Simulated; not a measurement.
An input meant for Cr(CH)(OH)3 (CH₄CrO₃) (charge 0, singlet; atoms displaced at random, 0.08 Å in each coordinate).

```yaml
crystal:
  periodic: [false, false, false]
  atoms:
    - {symbol: Cr, position_ang: [0.038556, 0.031731, -0.181983]}
    - {symbol: C, position_ang: [-0.072751, 0.050664, 1.209204]}
    - {symbol: H, position_ang: [0.075081, 0.040104, 2.488178]}
    - {symbol: O, position_ang: [1.783126, 0.341160, -0.533859]}
    - {symbol: H, position_ang: [1.762015, 0.333287, -1.595956]}
    - {symbol: O, position_ang: [-1.137228, 1.407002, -0.556379]}
    - {symbol: H, position_ang: [-1.354792, 1.786204, -0.019038]}
    - {symbol: O, position_ang: [-0.510566, -1.507695, -0.918151]}
    - {symbol: H, position_ang: [-0.738971, -2.248500, -0.152911]}
basis:
  gaussian: {orbitals: def2-mTZVPP}
hamiltonian: {xc: {name: r2SCAN50}}
outputs: {forces: true}
output: {forces: true}
```

```sh
$ dft run in.yaml --threads 4 --pin off --events-out ev --progress --plain --max-ram 3916MiB
```

(1) Predict how the program answers.

Answers

(1) The input was rejected before any iteration. The input holds a key that doesn't belong there.
```
Error: YAML parse error: error: line 16 column 1: unknown field `outputs`, expected one of crystal, accuracy, basis, kpoints, hamiltonian, magnetization, projection, total_charge, correlation, batch, efield, external_charges, scf, relax, neb, saddle, md, ramp, phonons, dielectric, real_time, elastic, magnetic_configurations, gw, evaluate, workflow, output, checkpoint, execution
14 |   gaussian: {orbitals: def2-mTZVPP}
15 | hamiltonian: {xc: {name: r2SCAN50}}
16 | outputs: {forces: true}
17 | output: {forces: true}
```

Cost: the run behind this (9 atoms in its input) lasted 0.05 s of wall time on 4 threads of Arm Neoverse V1. The host was shared, and the program was a development build.
